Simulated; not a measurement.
Spin polarisation of the 5f12 shell in Fm. Start: [Rn] 5f(up 6, down 6) 7s2; electrons of 5f are moved from spin down to spin up, other shells keep equal spins. Method: scalar-relativistic Kohn-Sham, LDA (Slater exchange, Perdew-Wang correlation), spin-polarised, spherical densities, finite nucleus; Fermi nuclear charge, rms radius of each element as measured or else 0.836 A^(1/3) + 0.57 fm; computed with a radial shooting solver on a logarithmic mesh with Libxc functionals.

moment (Bohr magnetons) = 0: E - E(0) (eV) 0.000; e(5f up) (eV) -5.170; e(5f down) (eV) -5.170; 7s down minus up (eV) 0.000; 6p down minus up (eV) 0.000; 6s down minus up (eV) 0.000
moment (Bohr magnetons) = 0.5: E - E(0) (eV) -0.033; e(5f up) (eV) -5.301; e(5f down) (eV) -5.036; 7s down minus up (eV) 0.021; 6p down minus up (eV) 0.168; 6s down minus up (eV) 0.243
moment (Bohr magnetons) = 1: E - E(0) (eV) -0.133; e(5f up) (eV) -5.428; e(5f down) (eV) -4.898; 7s down minus up (eV) 0.041; 6p down minus up (eV) 0.336; 6s down minus up (eV) 0.486
moment (Bohr magnetons) = 1.5: E - E(0) (eV) -0.298; e(5f up) (eV) -5.551; e(5f down) (eV) -4.756; 7s down minus up (eV) 0.062; 6p down minus up (eV) 0.505; 6s down minus up (eV) 0.729
moment (Bohr magnetons) = 2: E - E(0) (eV) -0.530; e(5f up) (eV) -5.671; e(5f down) (eV) -4.610; 7s down minus up (eV) 0.082; 6p down minus up (eV) 0.673; 6s down minus up (eV) 0.972

At moment 2 the spin-polarisation energy is -0.530 eV and the 5f exchange splitting 1.061 eV, that is 0.530 eV per Bohr magneton; E = -I m^2/4 would give I = 0.530 eV.

Timing: 5 timed runs behind this took 0.47 to 0.48 s of wall time each (median 0.47 s), on one thread (processor not recorded).
